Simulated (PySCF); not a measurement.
**Po (polonium, neutral) across methods**

[Xe] 4f14 5d10 6s2 6p4, high-spin 3P determinant. Calculation: PySCF 2.14, in aug-cc-pwCVTZ-DK3 with one added diffuse shell each of s, d, f type (12s10p9d6f1g, 138 functions); the spin-free X2C one-electron Hamiltonian (Gaussian nucleus).

```csv
method,E (hartree),mean ε 6s β (eV),mean ε 6p α (eV),mean ε 6p β (eV),Σ⟨r²⟩ (bohr²),⟨S²⟩
UHF,-22189.26778,-19.939,-9.811,-7.990,76.24,2.012
PBE0,-22195.41,-17.329,-7.231,-5.959,75.67,2.004
PBE,-22195.76,-16.089,-6.146,-5.005,76.11,2.003
LDA,-22182.41,-16.491,-6.256,-5.179,75.89,2.002
```

Estimate the same row for r2SCAN.

E (hartree) = -22195.63; mean ε 6s β (eV) = -16.240; mean ε 6p α (eV) = -6.519; mean ε 6p β (eV) = -5.200; Σ⟨r²⟩ (bohr²) = 75.59; ⟨S²⟩ = 2.007.

Spin-orbit coupling is strong in this species (close to jj coupling), so the high-spin LS determinant is a model state, not a physical level.
